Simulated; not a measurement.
The input:
Input:
```yaml
crystal:
  periodic: [false, false, false]
  atoms:
    - {symbol: C, position_ang: [-0.89277453, -0.75679763, 0.06200274]}
    - {symbol: C, position_ang: [-0.97108322, 0.57034856, -0.23879906]}
    - {symbol: N, position_ang: [0.31942933, 1.06902334, -0.20552170]}
    - {symbol: C, position_ang: [1.09793962, -0.01276471, 0.16424273]}
    - {symbol: N, position_ang: [0.41055511, -1.12763992, 0.31776495]}
    - {symbol: H, position_ang: [-1.65760230, -1.48070029, 0.07583042]}
    - {symbol: H, position_ang: [-1.76668967, 1.21224509, -0.47342681]}
    - {symbol: H, position_ang: [0.58707938, 1.97587692, -0.33847709]}
    - {symbol: H, position_ang: [2.15623994, 0.08248182, 0.25456285]}
basis:
  gaussian:
    orbitals: def2-SVP
hamiltonian:
  xc: pbe
relax: {}
```

### Question
Estimate the total energy at the end of the optimisation that PBE/def2-SVP returns for this input.

### Answer
-225.7860 Eh

### Question
Estimate the Mulliken (on the basis functions themselves) charges in atom order that PBE/def2-SVP returns for this input.

### Answer
C1 -0.01, C2 0.01, N3 -0.09, C4 0.08, N5 -0.17, H6 0.01, H7 0.01, H8 0.13, H9 0.02

### Question
Give the dipole moment at the level PBE/def2-SVP.

### Answer
3.69 D

### Question
Give the number of basis functions at the level PBE/def2-SVP.

### Answer
90
